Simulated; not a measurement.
Input (CAM-B3LYP/def2-TZVPD):

Input:
```yaml
crystal:
  periodic: [false, false, false]
  atoms:
    - {symbol: K, position_ang: [-0.00000000, -0.00000000, -0.70776611]}
    - {symbol: F, position_ang: [0.00000000, 0.00000000, 1.49417289]}
basis:
  gaussian:
    orbitals: def2-TZVPD
hamiltonian:
  xc: {name: CAM-B3LYP}
magnetization: {spin_polarized: true, initial_magnetization: 2}
```

Output:

```
Functional definition: CAM-B3LYP
integrals: 0.02 GiB planned
565 factors; their error is unknown
integrals: 0.05 GiB planned
186 factors; integrals over basis functions are off by at most 4.0e-5 eV
mean field: 0.27 GiB planned
mean field evaluation 1: about -19038.4237 eV, gradient 7.1e0 eV
mean field evaluation 2: about -19038.5755 eV, gradient 2.5e0 eV
mean field evaluation 4: about -19038.6013 eV, gradient 1.9e-1 eV
mean field evaluation 8: about -19038.6703 eV, gradient 2.8e-2 eV
mean field evaluation 16: about -19038.6703 eV, gradient 9.2e-5 eV
mean field -19038.67032230 eV, -699.6582294704 hartree, gradient 7.0e-6 eV, S^2 2.001791; 1 other end points of the search recorded, 0 dependent functions left out
reference -19038.67040960 eV, -699.6582326787 hartree; 15, 13 occupied and 61, 63 virtual orbitals, 565 factors
Total energy: -19038.67040960 eV, -699.6582326787 hartree
```

This state (charge 0, triplet) is run at the relaxed geometry of the species with charge 0 and multiplicity 1, and is a spin state other than that species' own.
